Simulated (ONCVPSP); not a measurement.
## thorium: variants of one ONCV potential

Base potential:

| Quantity | Value |
| --- | --- |
| Element | thorium |
| Generator | ONCVPSP 4.0.1 |
| Type | optimised norm-conserving Vanderbilt (ONCV) |
| Functional | BLYP |
| Relativity | fully relativistic |
| Frozen core | [Xe] 4f14 |
| Valence charge | 22 |
| Reference configuration | 5d10 6s2 6p6 6d2 (charge +2) |
| Partial waves | 6s: rc 2.50 bohr, ncon 4, nbas 7, qcut 3.9 1/bohr, 2 projectors, debl 0.8 Ha; 6p: rc 2.15 bohr, ncon 3, nbas 8, qcut 3.1 1/bohr, 2 projectors, debl 3.2 Ha; 5d+6d: rc 1.20 bohr, ncon 4, nbas 9, qcut 12.1 1/bohr, 2 projectors; f scattering state at 0.08 Ha: rc 2.35 bohr, ncon 4, nbas 8, qcut 4.5 1/bohr, 2 projectors, debl 1.8 Ha |
| Local potential | polynomial inside 0.85 bohr (lpopt 3, dvloc0 4 Ha) |
| Core correction | Teter function, fcfact 2.75, rcfact 1.4 |

Open shells are filled in proportion to 2j + 1.

In the s channel the program set the typed energies aside and used -2.146, 0.050 Ha. In the f channel the program set the typed energies aside and used -0.588, 1.212 Ha (j = l + 1/2; the other j can differ).

All-electron outer shells of the reference configuration (BLYP, scalar-relativistic, ld1.x):

```csv
shell,level (eV),outermost node (bohr),outermost maximum (bohr)
6s,-58.68,0.81,1.40
6p,-35.96,0.92,1.67
6d,-14.79,1.12,2.34
```

Cutoffs, loose and tight: the cutoffs (Ha) at which the residual kinetic energy of the hardest occupied pseudo-wave falls to 1 and 0.1 mHa per electron. They do not see the model core or the augmentation charge, which bear on the density cutoff. Test errors are all-electron minus pseudo excitation energies from the reference, over the configurations 5d10 6s2 6p6 6d2 7s2; 5d10 6s2 6p6 6d2 7s1; 5d10 6s2 6p6 6d1; 5d10 6s2 6p6 6d3 7s1. A dash means not determined; rows that change the core or the reference have their own tests. The largest error is taken over the tests solved by every variant that gives reliable tests at all: 5d10 6s2 6p6 6d1; 5d10 6s2 6p6 6d2 7s1; 5d10 6s2 6p6 6d2 7s2.

A true bound ghost makes a file unfit for plane-wave use even where its test errors are small: the radial tests pick states by their node count and pass the ghost by.

```tsv
change	outcome	cutoff, loose	cutoff, tight	bound ghosts	GHOST(+) flags above zero	largest test error (meV)
base	generated, projector energies reset by the program	40 Ha	60 Ha	s, p3/2, f7/2, p1/2, f5/2	none	+2.8
core correction Teter function, fcfact 1.3, rcfact 1.4	generated, projector energies reset by the program	40 Ha	60 Ha	s, p3/2, f7/2, p1/2, f5/2	none	+3.0
core correction Teter function, fcfact 2.4, rcfact 1.4	generated, projector energies reset by the program	40 Ha	60 Ha	s, p3/2, f7/2, p1/2, f5/2	none	+2.8
core correction Teter function, fcfact 3.5, rcfact 1.4	generated, projector energies reset by the program	40 Ha	60 Ha	s, p3/2, f7/2, p1/2, f5/2	none	+2.7
core correction Teter function, fcfact 4.7, rcfact 1.4	generated, projector energies reset by the program	40 Ha	60 Ha	s, p3/2, f7/2, p1/2, f5/2	none	+2.6
core correction Teter function, fcfact 5.8, rcfact 1.4	generated, projector energies reset by the program	40 Ha	60 Ha	s, p3/2, f7/2, p1/2, f5/2	none	+2.6
core correction Teter function, fcfact 6.2, rcfact 1.4	generated, projector energies reset by the program	40 Ha	60 Ha	s, p3/2, f7/2, p1/2, f5/2	none	+2.5
core correction Teter function, fcfact 7.5, rcfact 1.4	generated, projector energies reset by the program	40 Ha	60 Ha	s, p3/2, f7/2, p1/2, f5/2	none	+2.5
```

Reading the sweep of the fcfact (base included, trends over the rows without a ghost): Bound ghosts are found at 1.3, 2.4, 2.75, 3.5, 4.7, 5.8, 6.2, 7.5. Every judged row has one, so this setting neither creates nor removes them.

Run times: 7 timed runs behind this took 8.9 to 9.1 s of wall time each (median 8.9 s), on one thread (processor not recorded).
